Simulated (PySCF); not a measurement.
**Structure from 2D NMR**

Compound of formula C$_{7}$H$_{12}$O$_{2}$. Correlations simulated from computed shifts and the bond graph:

HSQC (one-bond C–H):
| δH | δC |
| --- | --- |
| 5.81 | 95.2 |
| 4.32 | 95.2 |
| 3.79 | 56.3 |
| 2.60 | 45.8 |
| 1.59 | 20.4 |
| 1.01 | 15.8 |

COSY cross peaks (H two or three bonds apart, from the bond graph; peaks can be absent where the dihedral angle is near 90°):
| δH | δH |
| --- | --- |
| 5.81 | 4.32 |
| 2.60 | 1.59 |
| 1.59 | 1.01 |

HMBC (two and three bonds, from the bond graph):
| δH | δC |
| --- | --- |
| 5.81 | 202.1, 167.0 |
| 4.32 | 202.1, 167.0 |
| 3.79 | 167.0 |
| 2.60 | 202.1, 167.0, 20.4, 15.8 |
| 1.59 | 202.1, 45.8, 15.8 |
| 1.01 | 45.8, 20.4 |

Carbons without hydrogens: δ 202.1, 167.0.

Theoretical values (PySCF): geometry: GFN2-xTB, PBE0/pcSseg-1 with gauge-including orbitals. Non-relativistic, one computed conformer, no solvent model, one averaged value for each set of equivalent atoms.

Scale: ¹H and ¹³C vs TMS (reference shieldings calculated alike).

Exchangeable hydrogens are left out of these lists.

Work out the connectivity.

Results:

`C(=C)(OC)C(=O)CCC`.

Atom-mapped SMILES (the numbers label the heavy atoms): `[CH2:1]=[C:2]([O:3][CH3:4])[C:5](=[O:6])[CH2:7][CH2:8][CH3:9]`. Hydrogens are named by the atom that carries them. Ha(C1) is cis to O3; Hb(C1) is trans to O3.

1. δC 202.1 is C5, a ketone carbonyl carbon.
2. δC 167.0 is C2, an alkene carbon bearing oxygen.
3. δC 95.2 is C1, a β carbon of a C=C–C=O unit (δH 5.81, 4.32).
4. δC 56.3 is C4, a methyl carbon bonded to O (δH 3.79).
5. δC 45.8 is C7, an sp3 CH2 α to a carbonyl (δH 2.60).
6. δC 20.4 is C8, an sp3 CH2 (δH 1.59).
7. δC 15.8 is C9, a methyl carbon (δH 1.01).
8. HMBC from δH 5.81 reaches the proton-free carbons C5, C2.
9. HMBC from δH 4.32 reaches the proton-free carbons C5, C2.
10. HMBC from δH 3.79 reaches the proton-free carbon C2.
11. HMBC from δH 2.60 reaches the proton-free carbons C5, C2.
12. COSY links 5.81–4.32, 2.60–1.59, 1.59–1.01.

The data come from this structure; uniqueness wasn't tested.

Shifts are as computed. Against solution values, carbons near 30 ppm lie about +3 ppm off and those near 130 ppm about +5 ppm. Of 1211 compounds with measured shifts, 218 miss one by over three times the rms of a fit or turn the order of signals round; such compounds aren't used in these exercises.

Time and hardware: the PBE0/pcSseg-1 NMR shielding run behind this (21 atoms in its input) took 90 s on one thread of Intel Xeon at 2.7 GHz, with a peak memory of 0.94 GiB. The host was shared with other jobs.
